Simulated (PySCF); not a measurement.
C2H8ClNSi, SMILES Cl[Si](C)(N)C.

The structure is a stationary point at B3LYP-D3(BJ)/def2-SVP. Other conformers were not sampled.

Two levels are set side by side: PBE/def2-TZVP (PySCF) and r2SCAN/def2-TZVP (PySCF). Same geometry, gas phase. Differences are taken from unrounded values.

```json
[
 {"quantity": "orbital gap (eV)", "r2SCAN": "7.20"},
 {"quantity": "highest occupied level (eV)", "r2SCAN": "-6.55"},
 {"quantity": "lowest empty level (eV)", "r2SCAN": "0.65"},
 {"quantity": "dipole moment (D)", "r2SCAN": "1.91"},
 {"quantity": "mean polarisability (bohr³)", "r2SCAN": "68.7"}
]
```

### Question
What does PBE give, and how far is it from r2SCAN? (An estimate is asked for; the answer gives what the named calculation found.)

### Answer

```csv
quantity,PBE,PBE minus r2SCAN
orbital gap (eV),6.14,-1.06
highest occupied level (eV),-6.22,0.32
lowest empty level (eV),-0.08,-0.73
dipole moment (D),1.87,-0.04
mean polarisability (bohr³),70.8,2.1
```

Rough cost on one machine, each run with all the roots and properties that it gave: r2SCAN against PBE about 4 times.
